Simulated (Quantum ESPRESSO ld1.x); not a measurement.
The numbers below are computed, except where a source is named.
Problem. The mean radii <r> (bohr) of the occupied orbitals of an atom or ion are listed with their occupations. Level of theory: scalar-relativistic Kohn-Sham, LDA (Slater exchange, Perdew-Wang correlation), spin-polarised, spherical densities, point nucleus (ld1.x of Quantum ESPRESSO 7.5).

orbital  occ.      <r>
1s up       1  0.01450
1s down     1  0.01450
2s up       1  0.05882
4s up       1   0.2533

Name the element and its charge. Open shells, if any, are filled with parallel spins first.

Solution. Z = 88, radium, charge +84: Ra84+ in [He] 2s1 4s1. The 1s radius gives Z: for a bare nucleus <r> = (2 gamma + 1)/(2Z) with gamma = sqrt(1 - (Z/c)^2), 0.01439 bohr for Z = 88, and screening makes it slightly larger (0.01450 here). The occupations add up to 4, and the charge is Z minus that.

Run time: the run behind this took 0.71 s on one thread (processor not recorded).
